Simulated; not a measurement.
Reactions of `FBC[SiH3]`.

Computed with an electronic-structure code on PBE0-D4/def2-TZVP structures; ΔE is electronic, products minus reactants. CCSD(T)/CBS adds triple-zeta CCSD(T) − MP2 to the extrapolated MP2 energy (def2 sets, frozen cores). This one scheme is used for every species. DFT in def2-TZVPP. One conformer a species, not always the lowest. Close contacts that the SMILES don't draw, and that count in the energies: F···Al 2.07 Å in `C[CH]([AlH2])[SiH2]F`.

| reaction | ωB97M-V (kJ/mol) | B2PLYP (kJ/mol) | CCSD(T)/CBS(def2) (kJ/mol) |
| --- | --- | --- | --- |
| `FBC[SiH3]` + H–F → `FBF` + `C[SiH3]` | -142 | -149 | -136 |
| `FBC[SiH3]` + `NB(N)O` → `NB(N)O[SiH3]` + `CBF` | -87 | -92 | -88 |
| `FBC[SiH3]` + `OBF` → `FBOC[SiH3]` + `BF` | 137 | 134 | 137 |
| `FBC[SiH3]` + `C[CH]([AlH2])[SiH2]F` → `C[CH]([AlH2])BF` + `F[SiH2]C[SiH3]` | 10 | 4 | 7 |
| `FBC[SiH3]` + `S[SiH]1CO1` → `[SiH3]S[SiH]1CO1` + `CBF` | -52 | -53 | -54 |
| `FBC[SiH3]` + `O=C(O)O` → `OBF` + `O=C(O)C[SiH3]` | -107 | -111 | -113 |
| `FBC[SiH3]` + `B[SiH2][SiH](C)N` → `C[SiH](N)BF` + `B[SiH2]C[SiH3]` | 62 | 63 | 62 |
| `FBC[SiH3]` + `C#C[SiH2]F` → `C#CBF` + `F[SiH2]C[SiH3]` | 2 | 3 | 4 |
| `FBC[SiH3]` + `Cl[SiH]1[CH2][AlH]1` → `BC[SiH3]` + `[F][Al]1[CH2][SiH]1Cl` | -29 | -35 | -36 |
| `FBC[SiH3]` + disilane → trisilane + `CBF` | 4 | 1 | 0 |

Largest T1 diagnostic: 0.015, for `C#CBF`.

Wall-clock times of runs on species here (2 to 15 atoms): PBE0-D4/def2-TZVPP single point (27 runs), 0.15 to 4.3 s each; CCSD(T)/def2-TZVPP single point (27 runs), 0.25 s to 4.3 min each. They ran on 2 to 4 threads of various AMD EPYC, Arm Neoverse and Intel Xeon processors (where recorded). Some hosts were shared with other jobs. The program was a development build.
